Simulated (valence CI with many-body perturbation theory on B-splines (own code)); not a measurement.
# Ra XXXVIII: calculated level list

Computed by configuration interaction combined with many-body perturbation theory (CI+MBPT): five valence electrons over a frozen Dirac-Fock core [Kr] 4d10, radial functions for each j: 7 s, 7 p, 7 d, 7 f, 4 g, 2 h, with the one-electron correlation potential Σ1, the two-electron term Σ2, the three-electron term Σ3, Breit, model QED; selected CI, second order for the rest, scaled by the run's own slope (own B-spline code, finite nucleus).

No measured spectrum was set against this ion. As an estimate, large intervals hold to a few tenths of a per cent, small ones and those within an open d or f shell to about a per cent. Among the levels kept, up to 960 cm⁻¹ of a level comes from second order outside the variational space, and about a tenth of that is noise between levels of different J, which matters for small intervals. Only levels of the ground parity were solved; by the run's estimate the other parity begins above the list, which can be wrong where configurations are misplaced.

Levels 181 to 194 of 194, with energies above the lowest level, 4f5 4G°_5/2 [a]. "Leading %" is the weight of the configuration and term that name the level; weights of strongly mixed levels are sums over their largest components and can fall short. In the jj column 3d3/2^4 stands for four electrons in 3d with j = 3/2.

```
No.  Configuration  Term     J  E (cm⁻¹)  Leading %              Leading jj      g
181            4f5   2F°   5/2    491760         35    4f5/2 4f7/2^4 (60 %)  0.971
182            4f5   2H°  11/2    495430         48          4f7/2^5 (44 %)  1.061
183            4f5   2D°   3/2    496110         49    4f5/2 4f7/2^4 (63 %)  0.860
184            4f5   2G°   7/2    510560         49    4f5/2 4f7/2^4 (45 %)  1.024
185            4f5   2K°  13/2    512660         68    4f5/2 4f7/2^4 (79 %)  0.977
186            4f5   2F°   5/2    512990         78    4f5/2 4f7/2^4 (35 %)  0.911
187            4f5   2G°   9/2    517180         57    4f5/2 4f7/2^4 (46 %)  1.032
188            4f5   2F°   7/2    526730         61    4f5/2 4f7/2^4 (56 %)  1.078
189            4f5   2P°   3/2    527550         65  4f5/2^2 4f7/2^3 (67 %)  1.171
190            4f5   2D°   5/2    536400         42          4f7/2^5 (38 %)  1.076
191            4f5   2P°   1/2    551670         94    4f5/2 4f7/2^4 (73 %)  0.623
192            4f5   2G°   7/2    551950         45          4f7/2^5 (36 %)  1.017
193            4f5   2H°   9/2    558910         47    4f5/2 4f7/2^4 (64 %)  1.010
194            4f5   2H°  11/2    560640         90  4f5/2^2 4f7/2^3 (50 %)  1.084
```

Names give the largest LS component (configuration and term), which can be under half, so a name can repeat, a term be missing and a line seem to break the LS rules; names also repeat where a configuration has a term twice.

The calculation behind this took 6.2 min of wall time on one thread of Intel Xeon at 2.3 GHz. The host was shared with other jobs, which can slow a run.
